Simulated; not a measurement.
Species: C2H9NSi2, charge 0, multiplicity 1. 
Coordinates optimised at B3LYP-D3(BJ)/def2-TZVP:
SMILES: C=CN([SiH3])[SiH3]
```xyz
14

C      2.3752    -0.4160     0.2965
C      1.3715     0.4572     0.2010
N      0.0152     0.1590    -0.0027
Si    -0.4924    -1.5046    -0.1829
Si    -1.1722     1.4410    -0.0366
H      2.2390    -1.4880     0.2309
H      3.3830    -0.0592     0.4464
H      1.5875     1.5178     0.2798
H     -1.9598    -1.4491    -0.3660
H     -0.1655    -2.3026     1.0203
H      0.1460    -2.1338    -1.3606
H     -0.4342     2.7224     0.0108
H     -1.9823     1.3653    -1.2733
H     -2.0956     1.3571     1.1194
```
Charge 0, spin multiplicity 1.

Total electronic energies in hartree. Cores are frozen in the correlated levels unless marked. Spin-orbit coupling is left out. Non-relativistic. Basis-set limits of correlation are two-point, X^-3; Hartree-Fock from the larger set. The bracket is a focal-point correction in the basis named.

| level | program | energy (Eh) |
|---|---|---|
| HF/cc-pV(D+d)Z | unnamed code | -713.31531 |
| RI-HF/cc-pV(Q+d)Z | unnamed code | -713.40216 |
| B97M-V/def2-TZVPD | unnamed code | -715.28196 |
| PBE0/6-31G* | unnamed code | -714.90834 |
| PBE0-D3(BJ)/def2-TZVP | unnamed code + dftd3 | -715.03528 |
| BHLYP/def2-TZVPD | unnamed code | -715.35913 |
| CAM-B3LYP/def2-TZVPD | unnamed code | -715.38052 |
| B2PLYP-D3(BJ)/def2-TZVPD | unnamed code + dftd3 | -715.08247 |
| B2PLYP/def2-TZVPD | unnamed code | -715.07112 |
| MP2/6-31G | unnamed code | -713.49393 |
| CCSD/cc-pV(D+d)Z | unnamed code | -714.02818 |
| CCSD/aug-cc-pV(T+d)Z | unnamed code | -714.25103 |
| CCSD(T)/6-31G* | unnamed code | -713.91259 |
| RI-MP2/CBS(aug-cc-pV(T+d)Z,aug-cc-pV(Q+d)Z)+[CCSD(T)-MP2]/aug-cc-pV(T+d)Z | unnamed code | -714.3816 |
| CCSD(T)/CBS(cc-pV(T+d)Z,cc-pV(Q+d)Z) | unnamed code | -714.3693 |

Totals of different functionals don't rank their quality; only differences between species are comparable.
